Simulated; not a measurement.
Cartesian coordinates (Å):
```xyz
18

Ge     0.5739     0.6082     0.2557
Ge     0.6081    -1.7283    -1.6848
Ge    -1.5427     0.3847    -1.9116
Ge    -1.5580    -1.5433     0.4238
O      1.5202    -0.5525    -0.7139
O     -0.4881     1.4202    -0.9257
O     -0.5093    -0.3846     1.2700
O     -2.4861    -0.5854    -0.7542
O     -0.4684    -2.5672    -0.5413
O     -0.4623    -0.7671    -2.7330
H      1.4982    -2.6797    -2.4630
H     -2.4163     1.1660    -2.8757
H     -2.4421    -2.3426     1.3635
C      1.6137     1.7828     1.3326
C      1.4542     1.7807     2.6583
H      2.3336     2.4490     0.8471
H      0.7347     1.1147     3.1458
H      2.0363     2.4443     3.3066
```
Charge 0, multiplicity 1.

Q: Estimate the total energy, LUMO, HOMO–LUMO gap, HOMO and dipole moment that CAM-B3LYP-D3(BJ)/def2-SVP // PBE0-D3(BJ)/def2-SVP returns for this input.

A: 
```
Property              Result
-------------  -------------
total energy   -8838.3480 Ha
LUMO                 0.37 eV
HOMO–LUMO gap       10.29 eV
HOMO                -9.92 eV
dipole moment         1.32 D
```
